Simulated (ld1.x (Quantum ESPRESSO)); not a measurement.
Plane-wave convergence, TM potential for magnesium

ld1.x (Quantum ESPRESSO) 7.5 input, shortened:

```
&input
   title='Mg', zed=12., rel=0, dft='PZ', iswitch=3,
   config='[Ne] 3s1 3p1'
 /
 &inputp
   pseudotype=2, tm=.true., lloc=-1, rcloc=0.95,
   nlcc=.false.
 /
2
2S  1  0   2.00   0.00  0.65  0.65  0.0
2P  2  1   6.00   0.00  0.95  0.95  0.0
 &test
   configts(1)='2s2 2p6 3s1 3p1'
 /
```

Occupied shells without a wave of their own: 3p, 3s. They enter only through the test configuration that unscreens the potential.

The pseudo-atom Hamiltonian at the reference potential is diagonalised in spherical Bessel functions j_l(qr) that vanish at 20 bohr, with q² up to the cutoff. All-electron valence levels (Ry): 2s -5.9565, 3s -0.4229, 2p -3.5859, 3p -0.1567.

Q: How do the lowest levels (Ry) of each channel move with the cutoff, and are there ghosts?

A:

```json
{"cutoff (Ry)": "8", "s #1": "-4.5533", "s #2": "-0.3116", "s #3": "-0.0109", "p #1": "-0.5954", "p #2": "-0.0285", "d #1": "0.0278", "d #2": "0.1091", "f #1": "0.0921", "f #2": "0.2086", "Σ f·Δε (mRy)": "20986.4"}
{"cutoff (Ry)": "15", "s #1": "-5.2636", "s #2": "-0.3557", "s #3": "-0.0177", "p #1": "-0.9571", "p #2": "-0.0534", "d #1": "0.0277", "d #2": "0.1089", "f #1": "0.0921", "f #2": "0.2086", "Σ f·Δε (mRy)": "17326.6"}
{"cutoff (Ry)": "25", "s #1": "-5.3731", "s #2": "-0.3606", "s #3": "-0.0184", "p #1": "-1.3813", "p #2": "-0.0763", "d #1": "0.0277", "d #2": "0.1088", "f #1": "0.0921", "f #2": "0.2086", "Σ f·Δε (mRy)": "14534.5"}
{"cutoff (Ry)": "35", "s #1": "-5.4119", "s #2": "-0.3660", "s #3": "-0.0192", "p #1": "-1.8001", "p #2": "-0.0951", "d #1": "0.0277", "d #2": "0.1087", "f #1": "0.0921", "f #2": "0.2086", "Σ f·Δε (mRy)": "11920.1"}
{"cutoff (Ry)": "50", "s #1": "-5.5831", "s #2": "-0.3829", "s #3": "-0.0217", "p #1": "-2.3427", "p #2": "-0.1161", "d #1": "0.0277", "d #2": "0.1087", "f #1": "0.0921", "f #2": "0.2086", "Σ f·Δε (mRy)": "8283.8"}
{"cutoff (Ry)": "70", "s #1": "-5.7600", "s #2": "-0.3993", "s #3": "-0.0241", "p #1": "-2.9362", "p #2": "-0.1362", "d #1": "0.0277", "d #2": "0.1087", "f #1": "0.0921", "f #2": "0.2086", "Σ f·Δε (mRy)": "4332.9"}
{"cutoff (Ry)": "100", "s #1": "-5.8930", "s #2": "-0.4119", "s #3": "-0.0259", "p #1": "-3.4371", "p #2": "-0.1513", "d #1": "0.0277", "d #2": "0.1087", "f #1": "0.0921", "f #2": "0.2086", "Σ f·Δε (mRy)": "1033.9"}
{"cutoff (Ry)": "140", "s #1": "-5.9446", "s #2": "-0.4168", "s #3": "-0.0266", "p #1": "-3.5731", "p #2": "-0.1552", "d #1": "0.0277", "d #2": "0.1087", "f #1": "0.0921", "f #2": "0.2086", "Σ f·Δε (mRy)": "105.8"}
{"cutoff (Ry)": "180", "s #1": "-5.9493", "s #2": "-0.4173", "s #3": "-0.0266", "p #1": "-3.5853", "p #2": "-0.1555", "d #1": "0.0277", "d #2": "0.1087", "f #1": "0.0921", "f #2": "0.2086", "Σ f·Δε (mRy)": "22.5"}
{"cutoff (Ry)": "260", "s #1": "-5.9522", "s #2": "-0.4176", "s #3": "-0.0267", "p #1": "-3.5860", "p #2": "-0.1555", "d #1": "0.0277", "d #2": "0.1087", "f #1": "0.0921", "f #2": "0.2086", "Σ f·Δε (mRy)": "12.1"}
{"cutoff (Ry)": "400", "s #1": "-5.9568", "s #2": "-0.4180", "s #3": "-0.0267", "p #1": "-3.5864", "p #2": "-0.1555", "d #1": "0.0277", "d #2": "0.1087", "f #1": "0.0921", "f #2": "0.2086", "Σ f·Δε (mRy)": "0.0"}
```

Result: no extra level below or beside the all-electron valence levels (s, p, d, f tested); 10 mRy is reached at 300 Ry and 1 mRy at over 300 Ry.

The calculation behind this took 2 s of wall time on one thread (processor not recorded).
